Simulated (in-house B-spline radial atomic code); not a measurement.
Orbital energies and mean radii along the 64-electron series, configuration [Kr] 4d10 4f14 5s2 5p2. The effective charge is n√(-2ε), a non-relativistic measure. Computed with a B-spline radial code for spherical atoms: Dirac-Hartree-Fock, average of the configuration, finite nuclei.

| ion | Z | energy of 5s1/2 (Eh) | mean radius of 5s1/2 (bohr) | energy of 4p3/2 (Eh) | mean radius of 4p3/2 (bohr) | effective charge of 5s1/2 |
| --- | --- | --- | --- | --- | --- | --- |
| Rn22+ | 86 | -25.222 | 0.71602 | -48.939 | 0.38746 | 35.512 |
| Fr23+ | 87 | -26.929 | 0.69874 | -51.601 | 0.38074 | 36.694 |
| Ra24+ | 88 | -28.689 | 0.68222 | -54.334 | 0.37423 | 37.874 |
| Ac25+ | 89 | -30.505 | 0.66641 | -57.136 | 0.36792 | 39.054 |
| Th26+ | 90 | -32.375 | 0.65126 | -60.009 | 0.3618 | 40.234 |
| Pa27+ | 91 | -34.301 | 0.63671 | -62.953 | 0.35586 | 41.413 |
| U28+ | 92 | -36.283 | 0.62276 | -65.966 | 0.35009 | 42.593 |
| Np29+ | 93 | -38.322 | 0.60932 | -69.05 | 0.34449 | 43.773 |

Q: How does the screening of 5s1/2 change?

A: Z less the effective charge goes from 50.49 at Z = 86 to 49.23 at Z = 93; as the effective charge is taken from the energy by the non-relativistic formula, relativistic binding enters this too.

Timing: 8 timed runs behind this took 0.74 to 1.7 s of wall time each (median 1.1 s), on one thread (processor not recorded).
